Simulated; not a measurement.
Task: Species: the curium ion Cm+. Configuration: [Hg] 5f7 6p5.75 7s2 7p0.25 (fractional occupations, a model configuration). Calculated with a radial shooting solver on a logarithmic mesh with Libxc functionals: scalar-relativistic Kohn-Sham, PBE, spin-polarised, spherical densities, finite nucleus; open shells are filled with parallel spins first (spin-orbit coupling, left out, can overturn this in heavy ions); Fermi nuclear charge, rms radius 5.8153 fm. Some entries of the table are withheld. Estimate them.

orbital  occ.  eigenvalue (eV)  r(max) (bohr)  <1/r> (bohr^-1)
1s up       1        -128711.2       0.007511            132.6
1s down     1        -128711.2       0.007511            132.6
2s up       1        -24478.50        0.04519            31.29
2s down     1        -24478.47        0.04519            31.29
2p up       3        -20034.71        0.03909            25.51
2p down     3        -20034.68        0.03909            25.51
3s up       1        -6275.199         0.1283            11.49
3s down     1        -6274.358         0.1282            11.49
3p up       3        -5053.585         0.1321            9.879
3p down     3        -5052.698         0.1321            9.880
3d up       5        -4059.262         0.1082            9.118
3d down     5        -4058.567         0.1082            9.118
4s up       1        -1647.923         0.2849            5.030
4s down     1        -1647.380         0.2849            5.028
4p up       3        -1249.323         0.3065            4.376
4p down     3        -1248.873         0.3065            4.376
4d up       5        -871.2073         0.3091            3.952
4d down     5        -870.7065         0.3092            3.952
4f up       7        -479.3992         0.2662            3.613
4f down     7        -478.5938         0.2664            3.613
5s up       1        -383.3799         0.5858            2.298
5s down     1        -380.7192         0.5849            2.306
5p up       3        -257.8634         0.6531            1.969
5p down     3        -254.3983         0.6515            1.978
5d up       5        -131.7824         0.7326            1.647
5d down     5        -127.5922         0.7297            1.655
6s up       1         -66.6790          1.230           0.9910
6s down     1         -62.5542          1.235           0.9783
6p up       3         -36.1037          1.472           0.7846
6p down  2.75         -33.0316          1.490           0.7641
5f up       7         -17.5661            (1)            1.107
5f down     0         -13.3281            (2)            1.084
7s up       1         -11.3399          3.012           0.3697
7s down     1         -10.6556          3.096           0.3588
7p up    0.25          -6.4139          4.001           0.2721
7p down     0          -5.9892          4.120           0.2652

Result: 
(1) 5f up r(max) (bohr): 0.9184
(2) 5f down r(max) (bohr): 0.9158

The run behind this took 0.41 s of wall time on one thread (processor not recorded).
